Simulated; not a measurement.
These are the eigenvalues of the occupied orbitals of an atom or ion with whole-number occupations (eV). All-electron calculation, Dirac Kohn-Sham, HCTH/407, spin-unpolarised, spherical densities, finite nucleus; Fermi nuclear charge, rms radius of each element as measured or else 0.836 A^(1/3) + 0.57 fm. Program: a radial shooting solver on a logarithmic mesh with Libxc functionals.

| orbital | eigenvalue |
|---|---|
| 1s1/2 | -191285.4 |
| 2s1/2 | -38873.94 |
| 2p1/2 | -37921.36 |
| 2p3/2 | -27085.00 |
| 3s1/2 | -10410.49 |
| 3p1/2 | -9932.682 |
| 3p3/2 | -7313.310 |
| 3d3/2 | -6551.243 |
| 3d5/2 | -6102.810 |
| 4s1/2 | -2967.291 |
| 4p1/2 | -2731.304 |
| 4p3/2 | -1984.832 |
| 4d3/2 | -1614.348 |
| 4d5/2 | -1493.553 |
| 4f5/2 | -1006.691 |
| 4f7/2 | -971.1246 |
| 5s1/2 | -765.0126 |
| 5p1/2 | -659.0439 |
| 5p3/2 | -445.2010 |
| 5d3/2 | -289.9741 |
| 5d5/2 | -259.6449 |
| 6s1/2 | -135.3927 |
| 6p1/2 | -97.2143 |
| 5f5/2 | -76.6212 |
| 5f7/2 | -70.2439 |
| 6p3/2 | -53.0173 |
| 6d3/2 | -10.4747 |
| 7s1/2 | -9.3999 |
| 6d5/2 | -7.2298 |

Which element is it, and in what charge state? The configuration may be excited. Open shells, if any, fill j = l - 1/2 first.

Answer. Z = 112, copernicium, charge 0: Cn in [Rn] 5f14 6d10 7s2. The list shows which subshells hold electrons but not how many an open one holds; the 1s level, -7029.6 hartree, gives Z - s = 118.6 by -(Z - s)^2/2, which with screening and relativity narrows Z to a few neighbours, and the depths of the outer levels then fix element, charge and occupations together.

The calculation behind this took 0.19 s of wall time on one thread (processor not recorded).
